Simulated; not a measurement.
Species: the californium ion Cf3+. Configuration: [Rn] 5f7 7s2 (not the ground configuration). Method: Dirac Kohn-Sham, PBE, spin-unpolarised, spherical densities, point nucleus; open shells fill j = l - 1/2 first; computed with a radial shooting solver on a logarithmic mesh with Libxc functionals.

Normalised radial functions P(r) = r R(r) (large component), r in bohr:

r,5d5/2,6s1/2
0.002056,0.0002,0.1255
0.002808,0.0004,0.1402
0.003836,0.0009,0.1494
0.005199,0.0022,0.1479
0.007103,0.0051,0.1285
0.009704,0.0118,0.0834
0.01315,0.0255,0.0105
0.01797,0.0544,-0.0879
0.02455,0.1095,-0.1832
0.03327,0.2010,-0.2216
0.04545,0.3370,-0.1434
0.06209,0.4821,0.0648
0.08482,0.5345,0.2785
0.115,0.3503,0.2599
0.157,-0.1353,-0.0907
0.2146,-0.6567,-0.4205
0.2908,-0.6780,-0.1988
0.3972,0.0483,0.4346
0.5427,0.9963,0.5419
0.7355,1.3282,-0.2101
1.005,0.9378,-0.9877
1.373,0.3892,-0.9928
1.875,0.0917,-0.5089
2.542,0.0116,-0.1450
3.472,0.0006,-0.0195
4.744,0.0000,-0.0010
6.429,0.0000,0.0000
8.783,0.0000,0.0000

5d5/2: eigenvalue -165.58 eV, 2 radial nodes at r = 0.146, 0.391 bohr, <r> = 0.780 bohr, 90 % of the charge inside 1.13 bohr. 6s1/2: eigenvalue -95.856 eV, 5 radial nodes at r = 0.0136, 0.0571, 0.147, 0.322, 0.687 bohr, <r> = 1.26 bohr, 90 % of the charge inside 1.78 bohr.

Time and hardware: the run behind this took 0.24 s of wall time on one thread (processor not recorded).
